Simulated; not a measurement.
Input (CCSD(T)/aug-cc-pVQZ):

Input:
```yaml
crystal:
  periodic: [false, false, false]
  atoms:
    - {symbol: B, position_ang: [0.11956204, 0.20438511, 0.05739984]}
    - {symbol: H, position_ang: [-1.03969664, -0.32502172, 0.16632257]}
    - {symbol: H, position_ang: [-0.18756538, -0.93286924, 0.55573881]}
    - {symbol: H, position_ang: [0.62945182, 0.23596541, -1.00906060]}
basis:
  gaussian:
    orbitals: aug-cc-pVQZ
magnetization: {spin_polarized: true, initial_magnetization: 2}
correlation: {method: ccsd_t, electrons: outside_noble_gas}
```

Output:

```
WARN dft: RAYON_NUM_THREADS=1 ignored (pool sized by the plan → 1); use --threads N
Functional definition: HF
integrals: 1.77 GiB planned
1275 factors; integrals over basis functions are off by at most 8.0e-4 eV
mean field: 0.70 GiB planned
mean field evaluation 1: about -713.9503 eV, gradient 9.1e0 eV
mean field evaluation 2: about -713.9510 eV, gradient 9.1e0 eV
mean field evaluation 4: about -714.8765 eV, gradient 9.1e-1 eV
mean field evaluation 8: about -714.8952 eV, gradient 5.0e-4 eV
mean field evaluation 16: about -714.8939 eV, gradient 1.4e-1 eV
mean field -714.89521585 eV, -26.2719146091 hartree, gradient 2.0e-6 eV, S^2 2.008438; 0 other end points of the search recorded, 0 dependent functions left out
1 core orbitals not correlated
reference -714.89521585 eV, -26.2719146091 hartree; 4, 2 occupied and 213, 215 virtual orbitals, 1275 factors
second order -3.00587207 eV of doubles, -0.00000000 eV of singles
coupled cluster: 1.99 GiB planned
cycle   1  -3.35189675 eV  change   -3.5e-1 eV  update   4.5e-2
cycle   2  -3.50247030 eV  change   -1.5e-1 eV  update   1.7e-2
cycle   3  -3.50767845 eV  change   -5.2e-3 eV  update   4.8e-3
cycle   4  -3.50798026 eV  change   -3.0e-4 eV  update   1.6e-3
cycle   5  -3.50790776 eV  change    7.3e-5 eV  update   5.7e-4
cycle   6  -3.50785217 eV  change    5.6e-5 eV  update   2.0e-4
cycle   7  -3.50789504 eV  change   -4.3e-5 eV  update   8.3e-5
cycle   8  -3.50791787 eV  change   -2.3e-5 eV  update   2.9e-5
cycle   9  -3.50790958 eV  change    8.3e-6 eV  update   1.1e-5
cycle  10  -3.50790825 eV  change    1.3e-6 eV  update   3.8e-6
perturbative correction -0.10034299 eV, -0.0036875367 hartree
Total energy: -718.50346709 eV, -26.4045153964 hartree
```
